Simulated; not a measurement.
Species: Np55+. Configuration: [Kr] 4d2. Method: scalar-relativistic Kohn-Sham, LDA (Slater exchange, Perdew-Wang correlation), spin-polarised, spherical densities, finite nucleus; open shells are filled with parallel spins first (spin-orbit coupling, left out, can overturn this in heavy ions); Fermi nuclear charge, rms radius 5.7436 fm; computed with a radial shooting solver on a logarithmic mesh with Libxc functionals.

Normalised radial functions P(r) = r R(r), r in bohr:

```
   r/bohr * 4s up (the largest magnitude, 2.17, reaches the edge; | marks zero)
 0.002148                             |     *
 0.002775                             |      *
 0.003556                             |       *
 0.004593                             |       *
 0.005886                             |       *
 0.007604                             |      *
 0.009744                             |     *
  0.01259                             |  *
  0.01613                            *|
  0.02083                       *     |
   0.0267                   *         |
  0.03449                 *           |
   0.0442                  *          |
  0.05709                         *   |
  0.07316                             |     *
   0.0945                             |               *
   0.1211                             |               *
   0.1564                             |    *
   0.2005               *             |
    0.259  *                          |
   0.3318    *                        |
   0.4286               *             |
   0.5493                        *    |
   0.7096                            *|
   0.9093                             *
    1.175                             *
    1.505                             *
```

4s up: eigenvalue -4015.8 eV, 3 radial nodes at r = 0.0152, 0.0630, 0.167 bohr, <r> = 0.289 bohr, 90 % of the charge inside 0.409 bohr.

Run time: the run behind this took 0.16 s (wall time) on one thread (processor not recorded).
